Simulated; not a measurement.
The radon ion Rn59+, configuration [Ar] 3d9. Calculated with a radial shooting solver on a logarithmic mesh with Libxc functionals: scalar-relativistic Kohn-Sham, LDA (Slater exchange, Perdew-Wang correlation), spin-polarised, spherical densities, point nucleus; open shells are filled with parallel spins first (spin-orbit coupling, left out, can overturn this in heavy ions).

Normalised radial functions P(r) = r R(r), r in bohr:

```
   r/bohr * 3d up (the largest magnitude, 2.72, reaches the edge; | marks zero)
 0.001247 *
 0.001547 *
 0.001921 *
 0.002384 *
 0.002958 *
 0.003672 *
 0.004557 *
 0.005656 *
 0.007019 *
 0.008711 *
  0.01081 |*
  0.01342 |*
  0.01665 |  *
  0.02067 |   *
  0.02565 |      *
  0.03184 |          *
  0.03951 |               *
  0.04904 |                       *
  0.06086 |                                *
  0.07554 |                                          *
  0.09375 |                                                  *
   0.1164 |                                                      *
   0.1444 |                                                    *
   0.1792 |                                           *
   0.2224 |                             *
   0.2761 |                *
   0.3426 |      *
   0.4252 | *
   0.5278 *
```

3d up: eigenvalue -6314.7 eV, 0 radial nodes, <r> = 0.145 bohr, 90 % of the charge inside 0.222 bohr.

The run behind this took 0.16 s of wall time on one thread (processor not recorded).
